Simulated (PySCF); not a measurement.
Series B-XY, Y = H, computed as singlets and as triplets. Gas-phase values, no solvent. One relaxed conformer stands for each flexible species; it need not be the lowest. Strings in code marks are SMILES.

Computed with PBE-D3(BJ)/def2-TZVPD // PBE0-D3(BJ)/def2-TZVPD run with PySCF. Every species is an anion, HBX⁻, and every level listed lies above zero: PBE, with its self-interaction error, leaves that electron unbound, and only the finite basis holds it. The values therefore depend on the basis and are not electron detachment energies.

```
species                                                               highest occupied spin orbital (eV)
--------------------------------------------------------------------  ----------------------------------
X = chloro, multiplicity 3 (`[BH-]Cl` (excited triplet))                                            2.68
X = hydroxy, multiplicity 1 (`[BH-]O` (lower singlet))                                              2.25
X = silyl, multiplicity 3 (`[BH-][SiH3]` (lower triplet))                                           1.60
X = boryl, multiplicity 1 (`[BH-]B` (lower singlet))                                                1.72
X = boryl, multiplicity 3 (`[BH-]B` (excited triplet))                                              1.88
X = ethynyl, multiplicity 3 (`C(#C)[BH-]` (near-degenerate triplet))                                1.80
X = mercapto, multiplicity 1 (`S[BH-]` (lower singlet))                                             1.55
X = vinyl, multiplicity 3 (`[BH-]C=C` (lower triplet))                                              2.03
```
